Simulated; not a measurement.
Computed with an electronic-structure code on PBE0-D4/def2-TZVP structures; ΔE is electronic, products minus reactants. CCSD(T)/CBS adds triple-zeta CCSD(T) − MP2 to the extrapolated MP2 energy (def2 sets, frozen cores). This one scheme is used for every species. DFT in def2-TZVPP. One conformer a species, not always the lowest.

`C=C[Si](N)([SiH3])[SiH3]` + H₂ → `N[SiH]([SiH3])[SiH3]` + `C=C`  (hydrogenolysis of the Si–C bond)

| level | ΔE (eV) |
| --- | --- |
| BLYP-D4 | -0.06 |
| r2SCAN-D4 | -0.08 |
| ωB97X-V | -0.16 |
| ωB97M-V | -0.13 |
| r2SCAN0 | -0.16 |
| HF/def2-SVP | -0.47 |
| SCS-MP2/def2-TZVPP | -0.13 |
| MP2/CBS(def2) | -0.02 |

Problem. What does CCSD(T)/CBS give? (Estimate.)

Solution. The calculation gave: -0.12 eV. The listed levels differ from it by 0.06, 0.04, -0.04, -0.01, -0.04, -0.35, -0.01, 0.10 eV.

Largest T1 diagnostic among the species: 0.013.

At CCSD(T), def2-SVP lies −0.11 eV from the extrapolated value and def2-TZVPP −0.02 eV. Leaving LDA and LC-ωPBE aside and taking each functional with its dispersion term where it has one, the values, not all of them listed here, spread over 0.20 eV, from B2PLYP to revPBE-D4. LDA lies +0.10 eV from PBE without D4. From r2SCAN to r2SCAN0 (25 % exact exchange), in def2-TZVPP and without D4, ΔE moves by −0.05 eV.

CCSD(T)/CBS has its own doubt, a few kJ/mol and more with outer-core shells, so smaller differences from it don't rank the levels.

Wall times of runs on species here (2 to 17 atoms): revPBE-D4/def2-TZVPP single point (4 runs), 0.1 to 2.2 s each on 2 to 4 threads, plus one NVIDIA H100 GPU for one of the runs; PBE0-D4/def2-TZVP vibrational analysis (3 runs), 0.15 to 63 s each on 2 to 4 threads. They ran on AMD EPYC 7R13 or AMD EPYC 9R45 (where recorded). Some hosts and some GPUs were shared, and the program was a development build.
